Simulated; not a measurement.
Reactions of `OCCCO`.

Program: an electronic-structure code. Geometries: PBE0-D4/def2-TZVP. ΔE: electronic, gas phase. CBS: MP2 limit from def2 TZ/QZ plus the TZ coupled-cluster correction, frozen cores. This one scheme is used for every species. Functionals use def2-TZVPP. For Br outer-core shells are correlated without core-valence functions, which leaves a few kJ/mol of doubt a bond. Scalar relativity is left out up to krypton. One conformer a species, not always the lowest.

| reaction | PBE0-D4 (kcal/mol) | HF/CBS(def2) (kcal/mol) |
| --- | --- | --- |
| `OCCCO` + `C[SiH3]` → `OCCC[SiH3]` + CH₃OH | 4.8 | 6.2 |
| `OCCCO` + `NCS` → `NCSCO` + ethanol | -4.8 | -2.0 |
| `OCCCO` + `N[SiH3]` → `OCN[SiH3]` + ethanol | 1.1 | 1.3 |
| `OCCCO` + `[SiH3]Br` → `OC[SiH2]Br` + ethanol | -6.1 | -2.9 |
| `OCCCO` + H₂O → `OCCO` + CH₃OH | 11.2 | 8.9 |
| `OCCCO` + NH₃ → `NCCO` + CH₃OH | 9.5 | 7.6 |
| `OCCCO` + `NBF` → `OCNBF` + ethanol | 3.0 | 2.3 |

Question: Give the CCSD(T)/CBS values in the same order. (Best estimate.)

Answer: The calculation gave: 4.7, -3.6, 2.3, -5.3, 12.8, 10.1, 3.8 kcal/mol.

Largest T1 diagnostic: 0.012, for `NBF`.

Wall-clock times of runs on species here (3 to 15 atoms): PBE0-D4/def2-TZVPP single point (17 runs), 0.2 to 7.5 s each; PBE0-D4/def2-TZVP vibrational analysis (13 runs), 0.8 s to 4.9 min each. They ran on 2 to 4 threads of various AMD EPYC and Arm Neoverse processors (where recorded). Some hosts were shared with other jobs. The program was a development build.
